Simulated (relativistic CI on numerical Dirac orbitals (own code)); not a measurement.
**Cf³⁺ (5f9) in a crystal field**

Calculated by Dirac-Coulomb-Breit CI, orbitals from a KLI potential per configuration, model QED, valence Slater integrals scaled by 0.7, one configuration in a parametric crystal field (own radial code).

Field parameters in Wybourne normalisation. The field is a parameter set, without covalency.

S and J are read from ⟨S²⟩ = S(S + 1) and ⟨J²⟩ = J(J + 1) of each level; they are not fictitious spins.

C2v, B20 = -910, B22 = -980, B40 = -90, B42 = -1340, B44 = 1780, B60 = -680, B62 = -470, B64 = -30, B66 = 520 cm⁻¹, the lowest 16 levels:

```
E (cm⁻¹)  Degeneracy     S     J
     0.0           2  2.14  7.50
     290           2  2.14  7.49
     535           2  2.13  7.49
     609           2  2.13  7.49
     811           2  2.13  7.49
     868           2  2.13  7.50
    1001           2  2.13  7.48
    1055           2  2.13  7.49
    6371           2  1.77  4.68
    6484           2  1.75  4.64
    6591           2  1.76  4.65
    6656           2  1.82  4.86
    6799           2  1.78  4.71
    7103           2  1.99  5.49
    7184           2  1.95  5.29
    7264           2  1.98  5.38
```

Principal g values of the ground doublet: 0.01, 0.02, 18.38.

D4h, B20 = -2730, B40 = 6110, B44 = -2060, B60 = 1310, B64 = -1870 cm⁻¹, the lowest 10 levels:

```json
{"E (cm⁻¹)": "0.0", "Degeneracy": "2", "Irrep": "Γ6", "S": "2.14", "J": "7.47"}
{"E (cm⁻¹)": "80.2", "Degeneracy": "2", "Irrep": "Γ7", "S": "2.14", "J": "7.46"}
{"E (cm⁻¹)": "788", "Degeneracy": "2", "Irrep": "Γ7", "S": "2.12", "J": "7.47"}
{"E (cm⁻¹)": "1101", "Degeneracy": "2", "Irrep": "Γ6", "S": "2.12", "J": "7.45"}
{"E (cm⁻¹)": "1218", "Degeneracy": "2", "Irrep": "Γ6", "S": "2.11", "J": "7.48"}
{"E (cm⁻¹)": "1504", "Degeneracy": "2", "Irrep": "Γ6", "S": "2.12", "J": "7.43"}
{"E (cm⁻¹)": "1813", "Degeneracy": "2", "Irrep": "Γ7", "S": "2.14", "J": "7.46"}
{"E (cm⁻¹)": "1820", "Degeneracy": "2", "Irrep": "Γ7", "S": "2.13", "J": "7.49"}
{"E (cm⁻¹)": "6097", "Degeneracy": "2", "Irrep": "Γ6", "S": "1.80", "J": "4.86"}
{"E (cm⁻¹)": "6793", "Degeneracy": "2", "Irrep": "Γ6", "S": "1.86", "J": "5.04"}
```

Principal g values of the ground doublet: 0.84, 9.91, 9.91.

The next free-ion level lies 6059 cm⁻¹ above the lowest; the field splits the ground level into components whose J stays near 15/2 as long as their spread is small against that gap.

Levels of this model without a field, named by their leading LS term (the scale mimics covalency, so terms lie below those of the real free ion): 6H°_15/2 0, 4F°_9/2 6059, 6F°_11/2 6586, 6H°_13/2 8278, 4D°_3/2 10974, 6F°_11/2 11806, 6H°_9/2 12958, 6F°_7/2 13335 cm⁻¹.
